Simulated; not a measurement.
Ac XI, configuration [Xe] 4f14 5d10 6s1.

Calculated with a radial shooting solver on a logarithmic mesh with Libxc functionals: scalar-relativistic Kohn-Sham, LDA (Slater exchange, Perdew-Wang correlation), spin-unpolarised, spherical densities, finite nucleus; Fermi nuclear charge, rms radius 5.6697 fm.

Energy parts (Ry):
| part | energy |
|---|---|
| total | -51309.3466 |
| kinetic | 59483.4284 |
| electron-nucleus | -128407.5435 |
| Hartree | 18469.2641 |
| exchange-correlation | -854.4955 |

Orbitals (lengths in bohr, moments of r in powers of bohr; r(90%) holds 90 % of the orbital's charge):
orbital	occ.	eigenvalue (Ry)	r(90%)	<r>	<r^4>	<r^2>
1s	2	-7867.623	0.0265	0.01434	2.339e-07	0.0002876
2s	2	-1460.707	0.0940	0.06025	0.00003254	0.004315
2p	6	-1229.526	0.0910	0.05563	0.00002866	0.003792
3s	2	-371.5651	0.228	0.1554	0.001152	0.02765
3p	6	-306.7870	0.238	0.1588	0.001341	0.02928
3d	10	-247.4094	0.223	0.1442	0.001031	0.02432
4s	2	-99.52794	0.483	0.3379	0.02378	0.1288
4p	6	-78.31512	0.524	0.3626	0.03256	0.1493
4d	10	-55.91969	0.559	0.3772	0.04150	0.1638
4f	14	-31.81139	0.589	0.3781	0.05125	0.1681
5s	2	-28.81172	1.00	0.7108	0.4467	0.5644
5p	6	-22.32572	1.13	0.7975	0.7230	0.7129
5d	10	-15.21389	1.35	0.9338	1.432	0.9853
5f	0	-8.62239	1.88	1.260	5.136	1.815
6s	1	-11.50571	2.00	1.437	7.082	2.286
6p	0	-9.50833	2.27	1.628	11.70	2.937
7s	0	-6.23564	3.42	2.488	62.20	6.858

The highest occupied level is 6s at -156.54 eV. Summed over all electrons, <r^2> = 23.20 bohr^2, which gives a Langevin (diamagnetic) susceptibility term of -18.4 x 10^-6 cm^3/mol.

Run time: the calculation behind this took 0.14 s of wall time on one thread (processor not recorded).
